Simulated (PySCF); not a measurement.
A PySCF script (with the pyscf-properties extension) for the NMR shieldings of `[SiH3][Se][SiH](Br)Br`, Br₂H₄SeSi₂, on a GFN2-xTB geometry:

```python
import basis_set_exchange as bse
import numpy as np
from pyscf import gto, dft
from pyscf.prop import nmr

atoms = """
Si    1.794069   -0.291985    0.035521
Se    0.147634    0.304209    1.547291
Si   -1.688328    0.331931    0.215636
Br   -2.089106   -1.643839   -0.722575
Br   -1.489830    1.752028   -1.483914
H     1.406199   -1.586989   -0.511500
H     1.816693    0.756557   -0.977490
H     2.967585   -0.330413    0.888923
H    -2.851354    0.714495    0.982930
"""
names = dict.fromkeys(["Si", "Se", "Br", "H"], "pcSseg-1")
basis = {el: gto.basis.parse(bse.get_basis(n, elements=[el], fmt="nwchem")) for el, n in names.items()}
mol = gto.M(atom=atoms, basis=basis, charge=0, verbose=0)
mf = dft.RKS(mol, xc="PBE0")
mf.grids.level = 2
mf.grids.alignment = dft.numint.BLKSIZE   # the property module wants whole blocks of grid points
mf.conv_tol = 1e-9
mf.kernel()

calc = nmr.RKS(mf)   # GIAO
C = mf.mo_coeff
Co = C[:, mf.mo_occ > 0]
resp = mf.gen_response(singlet=True, hermi=2)
def vind(x):   # induced exchange potential for any number of trial vectors
    d = np.einsum("pi,xij,qj->xpq", C, 2 * x.reshape(-1, C.shape[1], Co.shape[1]), Co, optimize=True)
    return np.einsum("xpq,pi,qj->xij", resp(d - d.transpose(0, 2, 1)), C, Co, optimize=True).ravel()
mo1, _ = nmr.rhf.solve_mo1(calc, with_cphf=vind)
sigma = calc.kernel(mo1)
for i, s in enumerate(sigma):   # ppm
    w = np.linalg.eigvalsh((s + s.T) / 2)
    print("%2d %-2s iso %8.1f  s11 %8.1f  s22 %8.1f  s33 %8.1f" % (i, mol.atom_pure_symbol(i), w.mean(), *w))
```

Problem. Give the expected output.

Solution. 
```
 0 Si iso    414.4  s11    383.0  s22    415.4  s33    444.7
 1 Se iso   2058.3  s11   1688.2  s22   2035.8  s33   2450.8
 2 Si iso    303.6  s11    241.1  s22    327.1  s33    342.5
 3 Br iso   2342.3  s11   1876.2  s22   2383.3  s33   2767.3
 4 Br iso   2343.8  s11   1880.1  s22   2385.4  s33   2766.0
 5 H  iso     26.7  s11     21.6  s22     26.4  s33     32.0
 6 H  iso     26.7  s11     21.6  s22     26.3  s33     32.1
 7 H  iso     27.1  s11     22.6  s22     24.5  s33     34.2
 8 H  iso     24.9  s11     21.4  s22     21.6  s33     31.5
```

These numbers come from an equivalent density-fitted implementation of the same equations, which agrees with the script to about 0.01 ppm for H and up to a few tenths of a ppm for heavy atoms, so last digits may differ.

Relativistic effects, spin–orbit coupling among them, are left out; they matter for Br, Se and for the light atoms bonded to it.

Size and cost of the density-fitted run: 191 basis functions, 61 s wall time on 1 thread of an Arm Neoverse N1, shared host; peak memory 0.82 GiB.
